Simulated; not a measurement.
Input (CCSD(T,full)/cc-pwCVTZ):
A basis named .json is the Basis Set Exchange file of that set.

Input:
```yaml
crystal:
  periodic: [false, false, false]
  atoms:
    - {symbol: B, position_ang: [-0.23858232, -0.00199056, -1.32852059]}
    - {symbol: H, position_ang: [-0.34039407, 1.05302637, -1.89939799]}
    - {symbol: H, position_ang: [-0.34121778, -1.05871324, -1.89608599]}
    - {symbol: C, position_ang: [0.01327516, 0.00011076, 0.07392131]}
    - {symbol: O, position_ang: [0.22435906, 0.00187189, 1.24931988]}
basis:
  gaussian:
    orbitals: cc-pwCVTZ.json
total_charge: -1
magnetization: {spin_polarized: false}
correlation: {method: ccsd_t, frozen_orbitals: {B: 0, C: 0, H: 0, O: 0}}
```

End of the output:

```
reference -3771.18040077 eV, -138.5883235303 hartree; 11, 11 occupied and 146, 146 virtual orbitals, 927 factors
second order -17.87520519 eV of doubles, -0.00000000 eV of singles
coupled cluster: 0.72 GiB planned
cycle   1  -17.80265166 eV  change    7.3e-2 eV  update   1.1e-1
cycle   2  -18.26213966 eV  change   -4.6e-1 eV  update   3.9e-2
cycle   3  -18.38580813 eV  change   -1.2e-1 eV  update   2.0e-2
cycle   4  -18.37135417 eV  change    1.4e-2 eV  update   5.2e-3
cycle   5  -18.36795390 eV  change    3.4e-3 eV  update   2.1e-3
cycle   6  -18.36899502 eV  change   -1.0e-3 eV  update   7.0e-4
cycle   7  -18.36863735 eV  change    3.6e-4 eV  update   2.5e-4
cycle   8  -18.36858151 eV  change    5.6e-5 eV  update   9.0e-5
cycle   9  -18.36858348 eV  change   -2.0e-6 eV  update   3.0e-5
cycle  10  -18.36858034 eV  change    3.1e-6 eV  update   1.4e-5
perturbative correction -0.75125924 eV, -0.0276082679 hartree
Total energy: -3790.30024034 eV, -139.2909646748 hartree
```

It need not be the lowest isomer of its formula. Whether it binds its extra electron was not tested at this geometry.
